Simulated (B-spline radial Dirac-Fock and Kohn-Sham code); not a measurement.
Pu: non-radiative channels of the L3 vacancy

System: neutral plutonium in the configuration [Rn] 5f6 7s2.

The run's input, task.json:

```json
{"items": [{
  "Z": 94,
  "q": 0,
  "cfg": [[1, 0, 2], [2, 0, 2], [2, 1, 6], [3, 0, 2], [3, 1, 6], [3, 2, 10], [4, 0, 2], [4, 1, 6], [4, 2, 10], [4, 3, 14], [5, 0, 2], [5, 1, 6], [5, 2, 10], [5, 3, 6], [6, 0, 2], [6, 1, 6], [7, 0, 2]],
  "A": 244,
  "rrms": 5.8948,
  "do": ["binding", "quiet", "decay"],
  "holes": ["K", "L1", "L2", "L3", "M1", "M2", "M3", "M4", "M5", "N1", "N2", "N3", "N4", "N5", "N6", "N7"]
}]}
```

Command: `python xray_run.py task.json out`

Model: a relativistic independent-particle model: LDA orbitals of the hole state, radiative multipoles to third order, Auger rates from the Coulomb interaction with a continuum orbital, Dirac-Fock energies. Program: a radial finite-basis atomic code. Kinetic energies are configuration averages from the vacuum level; the two-hole energies are estimated from single-hole states.

```
transition  kinetic energy (eV)  width (meV)  share (%)
   L3-M1M3               7466.5          145        3.1
   L3-M2M3               7836.3          249        5.3
   L3-M3M3               8824.5          275        5.9
   L3-M3M4               9417.3          313        6.7
   L3-M3M5               9619.1          395        8.4
   L3-M4M5              10200.7          844       18.0
   L3-M5M5              10399.5          524       11.2
   L3-M4N5              13231.5          136        2.9
   L3-M5N4              13377.4          166        3.5
   L3-M5N5              13427.8          195        4.2
```

The listed channels hold 69 % of the non-radiative rate. Summed by principal shells, of 4.69 eV in all: LMM 63.0 %, LMN 27.4 %, LMO 5.2 %, LNN 2.7 %, LNO 1.1 %, LMP 0.4 %.

Values without a named source are computed, but for edge energies of neutral atoms, which are taken from tables.
